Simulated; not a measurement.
Results of a calculation; reference values are marked as such.
Problem. Level of theory: scalar-relativistic Kohn-Sham, BLYP, spin-polarised, spherical densities, finite nucleus; open shells are filled with parallel spins first (spin-orbit coupling, left out, can overturn this in heavy ions); Fermi nuclear charge, rms radius of each element as measured or else 0.836 A^(1/3) + 0.57 fm (a radial shooting solver on a logarithmic mesh with Libxc functionals). Each species is in its NIST ground configuration. Rank W, Rn, Pb, At, Re, Po, Os, Pt, Au, Tl, Ta, Hg, Bi, Hf, Ir by Delta-SCF ionisation energy (eV), largest first.

Solution. Rn 11.434, Hg 10.526, At 9.888, Au 9.593, Pt 9.481, Ir 9.186, Os 8.661, Po 8.323, Bi 8.268, Re 8.067, W 7.856, Ta 7.615, Pb 6.822, Hf 6.680, Tl 5.285.

Run times: 30 timed runs behind this needed 0.23 to 0.27 s of wall time each (median 0.25 s), on one thread (processor not recorded).
